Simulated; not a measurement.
Saddle point of C₂H₉NSi, closed shell (C₂H₉NSi (CN[SiH2]C) → CH₄Si ([CH3][SiH]) + CH₅N ([CH3][NH2]) (still joined by a long Si–N bond); bonds formed: N2–H4; bonds broken: Si1–H4; bonds weakened to dative contacts: Si1–N2), PBE0-D4/def2-TZVP structure:

Si1  (-0.529, 0.273, 0.951)
N2  (0.826, 0.072, -0.353)
C3  (1.755, -1.020, -0.183)
H4  (0.922, 0.946, 0.696)
H5  (-0.927, -1.138, 1.302)
C6  (-1.953, 0.999, -0.043)
H7  (0.657, 0.348, -1.313)
H8  (1.315, -1.984, -0.468)
H9  (2.676, -0.865, -0.749)
H10  (2.017, -1.087, 0.880)
H11  (-1.685, 1.973, -0.460)
H12  (-2.825, 1.150, 0.599)
H13  (-2.248, 0.333, -0.860)
(Å)

Energies are electronic, without zero-point energy. Barriers and step energies count from the start structure reached by relaxing down the imaginary mode; all methods use the PBE0-D4 structures, on which another method's saddle can fall below an end. Program: an electronic-structure code. Basis: def2-TZVPP, with def2-QZVPP for the basis limit. Cores are frozen in the correlated methods. B3LYP uses VWN-RPA correlation. Extrapolation: Hartree–Fock as exp(−7.88 √X), correlation as X^−2.97.

```
      method  barrier (eV)  step energy (eV)
       SPW92         2.553             1.468
      PBE-D4         2.705             1.481
     BLYP-D4         2.849             1.527
   r2SCAN-D4         2.952             1.683
      B97M-V         3.017             1.611
     PBE0-D4         2.995             1.586
    B3LYP-D4         3.076             1.622
  r2SCAN0-D4         3.147             1.715
    BHLYP-D4         3.417             1.740
CAM-B3LYP-D4         3.212             1.701
     wB97X-V             ?             1.706
     wB97M-V         3.148             1.589
      B2PLYP         3.147             1.685
    PBE-QIDH         3.208             1.700
  RPA on PBE         3.095             1.546
          HF             ?             1.883
         MP2             ?             1.715
        CCSD         3.309             1.639
     CCSD(T)         3.167             1.602
```

Q: Fill in the withheld barriers. (To be estimated.)

A: Computed: wB97X-V 3.237; MP2 3.178; HF 3.941 eV. Each is the energy of the saddle less that of the start structure, by the same method.

For comparison, the barrier by CCSD(T) at an estimated basis limit (MP2 extrapolated from triple and quadruple zeta, plus CCSD(T) − MP2 in triple zeta) is 3.161 eV.

The T1 diagnostic stays at or below 0.012. The restricted Hartree–Fock reference is unstable towards an unrestricted one at one or more of these structures.

Losses and insertions of silylenes and their heavier kin drive the gas-phase chemistry of silicon and germanium vapour deposition.

Labels in which every atom is bracketed show which atoms are joined, not bond orders.

For scale, one of the runs: CCSD(T)/def2-TZVPP, 261 basis functions, launched by `dft run in.yaml --threads 4 --pin off --events-out ev --progress --plain --max-ram 9574MiB`. Hardware: 4 CPU threads of an Arm Neoverse V2, shared host. Wall time 2.2 min; peak host memory 6.2 GiB.
